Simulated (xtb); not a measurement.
C₄H₉FSi, SMILES F[SiH]1CCCC1. All values are semi-empirical tight-binding results from xtb (GFN2-xTB unless named), good for trends rather than for accurate numbers. Coordinates come from a GFN2-xTB optimisation. The values are those of a single conformer.

The orbital gap is 5.89 eV and the dipole moment is 1.83 D. The zero-point energy is 76.6 kcal/mol and the G − E(el) at 298.15 K (modified RRHO) is 57.3 kcal/mol. The static polarisability (D4 model) is 74.1 bohr³, the solvation energy, GFN2-xTB/ALPB(water) comes out as -0.1 kcal/mol and the solvation energy, GFN2-xTB/ALPB(ether) comes out as -3.4 kcal/mol.
